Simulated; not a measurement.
Compare A (`C[SiH2]C(F)S`) with its isomer B (`C[SiH2]SCF`).

Gas-phase electronic energies from the program, PBE0-D4/def2-TZVP geometries. CBS: MP2 limit from def2 TZ/QZ plus the TZ coupled-cluster correction, frozen cores. DFT in def2-TZVPP. B3LYP here is the variant with VWN-RPA as its local correlation; programs differ in this. Each species was taken in one conformer, which may not be the lowest.

Problem. Which is lower in electronic energy at CCSD(T)/CBS, and by how much? (Best estimate.)

Solution. Computed: B, by 17.3 kcal/mol.

Problem. Give E(B) − E(A) in kcal/mol with r2SCAN-D4, MP2/def2-TZVPP, ωB97M-V, CCSD/def2-TZVPP, B3LYP, B3LYP-D4, B2PLYP. (Estimate.)

Solution. The program gave: r2SCAN-D4 -17.6, MP2/def2-TZVPP -18.1, ωB97M-V -17.0, CCSD/def2-TZVPP -17.2, B3LYP -17.4, B3LYP-D4 -17.1, B2PLYP -17.6. None reverses the order clearly.

Largest T1 diagnostic: 0.012.

In def2-TZVPP, CCSD(T) changes the Hartree–Fock value by +2.2 kcal/mol (the triples alone add +0.1 kcal/mol) and MP2 changes it by +1.2 kcal/mol. From PBE to PBE0 (25 % exact exchange), in def2-TZVPP and without D4, E(B) − E(A) moves by −0.8 kcal/mol.

Wall times of runs on species here (12 atoms): PBE0-D4/def2-TZVPP single point (2 runs), 2.1 to 3.2 s each; PBE0-D4/def2-TZVP vibrational analysis, 3.7 min. They ran on 4 threads of Arm Neoverse V2 or Intel Xeon Platinum 8559C (where recorded). Some hosts were shared, so the times are rough. The program was a development build.
